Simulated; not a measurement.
Species: F II. Configuration: [He] 2s2 2p4.

Method: scalar-relativistic Kohn-Sham, exchange-only r2SCAN, spin-unpolarised, spherical densities, finite nucleus; meta-GGA in the generalised Kohn-Sham scheme; Fermi nuclear charge, rms radius 2.8976 fm; computed with a radial shooting solver on a logarithmic mesh with Libxc functionals.

Energy parts (eV):
| part | energy |
|---|---|
| total | -2687.953 |
| kinetic | 2692.703 |
| electron-nucleus | -6316.024 |
| Hartree | 1192.639 |
| exchange | -257.271 |

Orbitals (lengths in bohr, moments of r in powers of bohr; <r^-3> diverges for s and p1/2):
orbital  occ.  eigenvalue (eV)    <r^2>     <r>  <r^-3>
1s          2        -690.3872  0.04184  0.1760       -
2s          2         -48.5466    1.109  0.9600       -
2p          4         -27.8138    1.243  0.9844   8.977

The highest occupied level is 2p at -27.814 eV. The density falls to 0.001 e/bohr^3 at r = 2.74 bohr. Summed over all electrons, <r^2> = 7.273 bohr^2, which gives a Langevin (diamagnetic) susceptibility term of -5.76 x 10^-6 cm^3/mol. The electron density at the nucleus is 466.9 e/bohr^3 (large components only). For comparison, the ionisation energy in NIST's Atomic Spectra Database is 34.971 eV (measured). In exact Kohn-Sham theory the highest level is minus the ionisation energy, but local and semilocal functionals leave it too shallow, through self-interaction and a potential that decays too fast; potentials with the right tail come closer.

Beside tabulated values, note that spin-unpolarised runs miss the spin-polarisation part of the exchange energy of open shells.

The calculation behind this took 0.04 s on one thread (processor not recorded).
